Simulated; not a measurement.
The gradient vanishes at this geometry of Zn(OH)2.

```xyz
5

Zn     0.0000     0.1058     0.0000
O      1.7751     0.2053     0.0947
H      2.1465    -0.4392     0.7197
O     -1.7750     0.2054    -0.0948
H     -2.1465    -0.4393    -0.7196
```
Charge 0, spin multiplicity 1.

### Question
A frequency calculation with PBE/def2-TZVP, restricted as run follows. What does it show?

### Answer
Minimum. Harmonic wavenumbers (cm⁻¹): 150, 170, 185, 584, 723, 802 (the lowest ones).
